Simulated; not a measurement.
The numbers below are computed, except where a source is named.
Species: Fr4+. Configuration: [Xe] 4f14 5d10 6p3 6d2 (not the ground configuration). Code: a radial shooting solver on a logarithmic mesh with Libxc functionals. Model: scalar-relativistic Kohn-Sham, LDA (Slater exchange, Perdew-Wang correlation), spin-polarised, spherical densities, finite nucleus; open shells are filled with parallel spins first (spin-orbit coupling, left out, can overturn this in heavy ions); Fermi nuclear charge, rms radius 5.6951 fm.

X-ray form factor f0, the Fourier transform of the density (f0(0) = 83):

sin(theta)/lambda (1/angstrom)  f0 (electrons)
0.05                                    82.082
0.1                                     79.601
0.15                                    76.183
0.2                                     72.432
0.25                                    68.710
0.3                                     65.147
0.4                                     58.510
0.5                                     52.504
0.6                                     47.234
0.8                                     38.962
1                                       32.842
1.25                                    26.795
1.5                                     22.067
2                                       16.281

Cost: the run behind this took 0.33 s (wall time) on one thread (processor not recorded).
